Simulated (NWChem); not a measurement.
System: C2H5NOSi; SMILES CC1=N[SiH2]O1

```xyz
10

C      0.0060     2.1915    -0.0001
C      0.0976     0.7030     0.0014
N      1.1667    -0.0462     0.0083
Si    -0.0106    -1.3865    -0.0005
O     -1.1083    -0.0014    -0.0068
H     -0.5752     2.5322     0.8804
H      1.0173     2.6330     0.0166
H     -0.5442     2.5317    -0.9006
H     -0.1258    -2.2234    -1.2379
H     -0.1447    -2.2259     1.2333
```
Atoms are numbered in this order, from 1.

Level: PBE-D3(BJ)/def2-SVP (NWChem), optimised geometry, unscaled harmonic frequencies. 

List the harmonic frequencies with IR intensities, and the thermochemistry.


```csv
frequency (cm⁻¹),IR intensity (km/mol)
127,2.2
166,4.6
345,7.3
525,7.4
558,1.4
562,25.7
629,17.4
670,73.4
709,6.7
811,61.2
919,56.9
948,168.6
977,3.5
1002,2.4
1233,120.8
1330,45.6
1382,16.2
1388,11.2
1594,187.7
2192,106.9
2208,113.6
2989,1.5
3070,1.2
3125,0.9
```

```
Item                                                                               Result
-----------------------------------------------------------------------  ----------------
zero-point energy                                                           42.1 kcal/mol
thermal correction to the enthalpy at 298.15 K (with zero-point energy)     46.3 kcal/mol
heat capacity Cv                                                         20.4 cal/(mol K)
entropy at 298.15 K and 1 atm (symmetry number 1)                        74.9 cal/(mol K)
dipole moment                                                                      0.86 D
```

Rigid rotor and harmonic oscillator.
